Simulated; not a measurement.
Total energies of Zn(CCH)2 (C₄H₂Zn) from the program at PBE0-D4/def2-TZVPD, gas phase (1 Eh = 27.2114 eV = 2625.5 kJ/mol). The reference geometry is relaxed at r2SCAN-D4/def2-SVP.

```xyz
7

Zn   -0.006    0.004    0.000
C     0.049    0.081    1.857
C     0.089    0.129    3.080
H     0.123    0.172    4.155
C    -0.057   -0.076   -1.857
C    -0.086   -0.130   -3.080
H    -0.111   -0.180   -4.155
```

| state | geometry | energy (Eh) |
| --- | --- | --- |
| charge 0 singlet | reference | -1932.50842 |
| charge -1 doublet | reference | -1932.49879 |
| free Zn atom (singlet) | – | -1779.14427 |
| free C atom (triplet) | – | -37.80543 |
| free H atom (doublet) | – | -0.50104 |

(1) Work out the vertical electron affinity, to the doublet.

(2) What is the binding energy per atom against free atoms?

(1) E(charge 0 singlet) − E(charge -1 doublet) = -1932.50842 − (-1932.49879) = -0.00963 Eh = -0.26 eV; negative, so the extra electron isn't bound.

(2) Atoms: 1 × (-1779.14427) + 4 × (-37.80543) + 2 × (-0.50104) = -1931.36807 Eh. Binding: -1931.36807 − (-1932.50842) = 1.14035 Eh = 31.03 eV, or 4.43 eV for each of 7 atoms (no zero-point energy, no counterpoise term).

At PBE0-D4/def2-TZVPD the highest occupied level of the charge -1 doublet lies above zero (up to 1.64 eV). By energy differences it is unbound by 0.26 eV (vertical, to the charge 0 singlet, at PBE0-D4/def2-TZVPD) and held by the finite basis.

Time and hardware: of two timed runs behind this (PBE0-D4/def2-TZVPD single point; inputs of 7 atoms), the shorter needed 3.2 s of wall time and the longer 49 s, on 4 threads of Arm Neoverse V2. Launch command: `dft run in.yaml --threads 4 --pin off --events-out ev --progress --plain --max-ram 3916MiB`. The hosts were shared with other jobs. The program was a development build.
